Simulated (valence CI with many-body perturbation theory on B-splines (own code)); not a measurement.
## Hyperfine factors and g values of Cm⁷⁴⁺

Computed by valence CI with perturbative core correlation (CI+MBPT): four valence electrons over a frozen Dirac-Fock core [Ar], radial functions for each j: 9 s, 9 p, 10 d, 8 f, 5 g, 3 h, 1 i, with the one-electron correlation potential Σ1 (screened to all orders), the two-electron term Σ2, the three-electron term Σ3, Breit, model QED; selected single and double excitations, second order for the rest (own B-spline code, finite nucleus).

The last digits are not significant, and no measured levels were compared; by estimate large intervals hold to a few tenths of a per cent, small ones and those within an open d or f shell to about a per cent. The list stops below the first excitations out of the core. Only levels of the ground parity were solved; by the run's estimate the other parity begins above the list, which can be wrong where configurations are misplaced.

A/g_I is the dipole constant over the nuclear g factor μ/I (μ in nuclear magnetons, uniformly magnetised nucleus), B/Q the quadrupole constant per barn. Both hold the static response of the core; the bare values leave it out. Large factors of s and p1/2 electrons are usually good to 5 to 10 %; those of open d and f shells near neutrality can be off by tens of per cent, and small factors of p3/2, d and f electrons come from cancelling terms and can be off by a factor of two or in sign, in half-filled shells by more. B is blank for J = 1/2, where it vanishes, and for nearly pure S terms. Energies count from the lowest level. Levels with J = 0 are left out.

Levels are named by their leading jj configuration (3d3/2^4 stands for four electrons in 3d with j = 3/2), which in mixed levels can hold well under half, so a name can repeat and another be missing.

| Level | E (cm⁻¹) | g | A/g_I (MHz) | A/g_I bare | B/Q (MHz/b) | B/Q bare |
| --- | --- | --- | --- | --- | --- | --- |
| (3d3/2^3 3d5/2) J=1 | 1898100 | 1.481 | -29900 | -25900 | 43000 | 42900 |
| (3d3/2^3 3d5/2) J=4 | 2014800 | 1.036 | 164000 | 165000 | 8160 | 7120 |
| (3d3/2^3 3d5/2) J=2 | 2077100 | 1.152 | 113000 | 115000 | 188000 | 189000 |
| (3d3/2^3 3d5/2) J=3 | 2109000 | 1.073 | 149000 | 151000 | 152000 | 152000 |

Cost: the run behind this needed 79 s on one thread of Intel Xeon Platinum 8259CL (Skylake/Cascade Lake). The host was shared with other jobs.
